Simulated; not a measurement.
Zn18+, configuration [He] 2s1.5 2p6 3s2 3p0.5 (fractional occupations, a model configuration). Calculated with a radial shooting solver on a logarithmic mesh with Libxc functionals: scalar-relativistic Kohn-Sham, revPBE, spin-polarised, spherical densities, finite nucleus; open shells are filled with parallel spins first; Fermi nuclear charge, rms radius 3.9283 fm.

Unscreened Slater integrals over Kohn-Sham orbitals (hartree). They are taken over the spin-up orbitals.

F0(3p,3p): 1.6421
F2(3p,3p): 0.83139
F0(3p,3s): 1.6212
G1(3p,3s): 1.0603
F0(3p,2p): 2.1769
F2(3p,2p): 0.53620
G0(3p,2p): 0.21517
G2(3p,2p): 0.23398
F0(3p,2s): 2.1155
G1(3p,2s): 0.16930
F0(3s,3s): 1.6047
F0(3s,2p): 2.1033
G1(3s,2p): 0.21224
F0(3s,2s): 2.0602
G0(3s,2s): 0.16838
F0(2p,2p): 4.7021
F2(2p,2p): 2.2301
F0(2p,2s): 4.3173
G1(2p,2s): 2.4739
F0(2s,2s): 4.0714

Derived for the open shells (J is the average intra-shell exchange parameter used in DFT+U). 3p: J = F2/5 = 0.1663 hartree.

The calculation behind this took 0.1 s of wall time on one thread (processor not recorded).
